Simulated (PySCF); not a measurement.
Chain-length series, n-germane silyl/silyl (end groups after the name). All species are isolated molecules in the gas phase. One relaxed conformer stands for each flexible species; it need not be the lowest. Strings in code marks are SMILES.

Calculation: PBE-D3(BJ)/def2-TZVP // r2SCAN-D4/def2-SVP run with PySCF. Delta-SCF ions had no search for a lower state. 

```tsv
n	species	vertical ionisation energy (Delta-SCF) (eV)
2	`[SiH3][GeH2][GeH2][SiH3]` (Si–Ge–Ge–Si torsion 178°)	8.98
3	`[SiH3][GeH2][GeH2][GeH2][SiH3]` (Si–Ge–Ge–Ge torsion 175°, Ge–Ge–Ge–Si torsion 178°)	8.56
4	`[SiH3][GeH2][GeH2][GeH2][GeH2][SiH3]`	8.25
5	`[GeH2]([SiH3])[GeH2][GeH2][GeH2][GeH2][SiH3]`	8.01
6	`[SiH3][GeH2][GeH2][GeH2][GeH2][GeH2][GeH2][SiH3]`	7.81
7	`[GeH2]([GeH2][GeH2][GeH2][GeH2][GeH2][SiH3])[GeH2][SiH3]`	7.65
```

Task: Fit the vertical ionisation energy (Delta-SCF) to a + b/n by least squares, and judge whether a can be taken as the limit of the infinite chain.

Result: a = 7.24 eV and b = 3.65 eV, with a largest residual of 0.11 eV. a can't be taken as the limit of the infinite chain: the computed values lie below the fit at both ends of the series and above it in the middle, and at the long end they still fall faster than the fit does. The limit at this level should lie lower than a, and these short chains don't fix it.
